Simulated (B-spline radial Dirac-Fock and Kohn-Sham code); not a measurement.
## Photoemission from Np at 9930 eV, detector at θ = 30°, φ = 0°

System: the Np atom, [Rn] 5f4 6d1 7s2. These are calculated numbers from a radial atomic solver; the model is Dirac-Hartree-Slater photoionisation with a Latter tail; cross sections with all multipoles, angular parameters from the dipole term and its interference with E2. Thresholds are tabulated edges, those marked * orbital energies of the model. For linearly polarised light dσ/dΩ = σ/(4π) [1 + β P₂(cos θ) + (δ + γ cos²θ) sin θ cos φ], with θ from the polarisation vector and φ the angle between the beam and the projection of the electron momentum on the plane normal to the polarisation. The dipole factor is 1 + βP₂ and the non-dipole term is the rest of the bracket. Open shells are filled statistically over j.

| subshell | threshold (eV) | σ (kb) | β | γ | δ | dipole factor | non-dipole term | dσ/dΩ (kb/sr) |
| --- | --- | --- | --- | --- | --- | --- | --- | --- |
| 3s | 5739.0 | 5.34 | 1.80 | 0.45 | -0.006 | 2.126 | +0.167 | 0.974 |
| 3p1/2 | 5366.0 | 7.89 | 1.57 | 0.02 | -0.003 | 1.979 | +0.005 | 1.25 |
| 3p3/2 | 4435.0 | 15.1 | 1.66 | -0.01 | 0.028 | 2.038 | +0.010 | 2.47 |
| 3d3/2 | 3849.0 | 11.7 | 1.32 | 0.80 | 0.142 | 1.828 | +0.370 | 2.05 |
| 3d5/2 | 3664.0 | 14.9 | 1.23 | 0.93 | 0.143 | 1.770 | +0.420 | 2.60 |
| 4s | 1501.0 | 1.68 | 1.83 | -0.03 | -0.008 | 2.142 | -0.016 | 0.284 |
| 4p1/2 | 1328.0 | 2.16 | 1.67 | 0.15 | -0.009 | 2.041 | +0.050 | 0.360 |
| 4p3/2 | 1085.0 | 3.87 | 1.76 | 0.22 | 0.027 | 2.102 | +0.097 | 0.677 |
| 4d3/2 | 816.0 | 2.54 | 1.39 | 1.10 | 0.117 | 1.870 | +0.470 | 0.473 |
| 4d5/2 | 771.0 | 3.22 | 1.23 | 1.16 | 0.130 | 1.769 | +0.500 | 0.581 |
| 4f5/2 | 414.0 | 0.473 | 0.85 | 1.58 | 0.365 | 1.530 | +0.777 | 0.0868 |
| 4f7/2 | 403.0 | 0.567 | 0.81 | 1.58 | 0.379 | 1.504 | +0.782 | 0.103 |
| 5s | 338.0 | 0.450 | 1.83 | -0.09 | -0.008 | 2.145 | -0.038 | 0.0754 |
| 5p1/2 | 274.0 | 0.534 | 1.68 | 0.20 | -0.009 | 2.049 | +0.070 | 0.0901 |
| 5p3/2 | 206.0 | 0.925 | 1.78 | 0.29 | 0.026 | 2.112 | +0.120 | 0.164 |
| 5d3/2 | 109.0 | 0.498 | 1.40 | 1.15 | 0.112 | 1.874 | +0.488 | 0.0936 |
| 5d5/2 | 101.0 | 0.625 | 1.22 | 1.20 | 0.128 | 1.765 | +0.513 | 0.113 |
| 5f5/2 | 9.43* | 0.0142 | 0.84 | 1.58 | 0.360 | 1.524 | +0.774 | 0.00259 |
| 5f7/2 | 8.30* | 0.0165 | 0.80 | 1.58 | 0.375 | 1.497 | +0.778 | 0.00299 |
| 6s | 53.83* | 0.0939 | 1.83 | -0.10 | -0.008 | 2.146 | -0.043 | 0.0157 |
| 6p1/2 | 34.95* | 0.0950 | 1.68 | 0.21 | -0.010 | 2.051 | +0.075 | 0.0161 |
| 6p3/2 | 24.65* | 0.150 | 1.78 | 0.30 | 0.026 | 2.114 | +0.125 | 0.0267 |
| 6d3/2 | 4.31* | 0.00354 | 1.40 | 1.16 | 0.111 | 1.875 | +0.490 | 0.000665 |
| 6d5/2 | 3.69* | 0.00397 | 1.22 | 1.20 | 0.127 | 1.765 | +0.515 | 0.000720 |
| 7s | 5.64* | 0.00938 | 1.83 | -0.11 | -0.008 | 2.146 | -0.043 | 0.00157 |
